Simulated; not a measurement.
Polarisability of neutral radon, [Rn], at imaginary frequency. Calculated with a radial shooting solver on a logarithmic mesh with Libxc functionals: scalar-relativistic Kohn-Sham, PBE, spin-polarised, spherical densities, finite nucleus; Fermi nuclear charge, rms radius 5.6915 fm. Response by self-consistent Sternheimer equations with the Hartree and adiabatic LDA kernel, the relativistic mass of each level held fixed and spin-orbit coupling left out.

| w (hartree) | alpha1(iw) (bohr^3) | alpha2(iw) (bohr^5) |
|---|---|---|
| 0.00266 | 36.01 | 313.9 |
| 0.0143 | 35.96 | 313.6 |
| 0.0360 | 35.70 | 311.8 |
| 0.0697 | 34.89 | 306.0 |
| 0.118 | 33.04 | 292.5 |
| 0.186 | 29.69 | 267.0 |
| 0.280 | 24.80 | 227.5 |
| 0.413 | 18.99 | 177.4 |
| 0.605 | 13.27 | 124.8 |
| 0.892 | 8.493 | 78.36 |
| 1.35 | 5.019 | 43.49 |
| 2.12 | 2.737 | 20.97 |
| 3.59 | 1.309 | 8.463 |
| 6.94 | 0.4799 | 2.584 |
| 17.5 | 0.1101 | 0.4499 |

Static values: alpha1 = 36.01 bohr^3 (5.336 angstrom^3; uncoupled 60.58), alpha2 = 313.9 bohr^5, alpha3 = 5972 bohr^7. C6 = 444.7, C8 = 19940, triple-dipole C9 = 11290 atomic units. One-pole (London) frequency 4 C6 / (3 alpha1^2) = 0.457 hartree, against 0.284 for minus the highest occupied eigenvalue. Recommended static value: 35 bohr^3 (Schwerdtfeger and Nagle, 2023 table).

Run time: the calculation behind this took 1.7 s of wall time on one thread (processor not recorded).
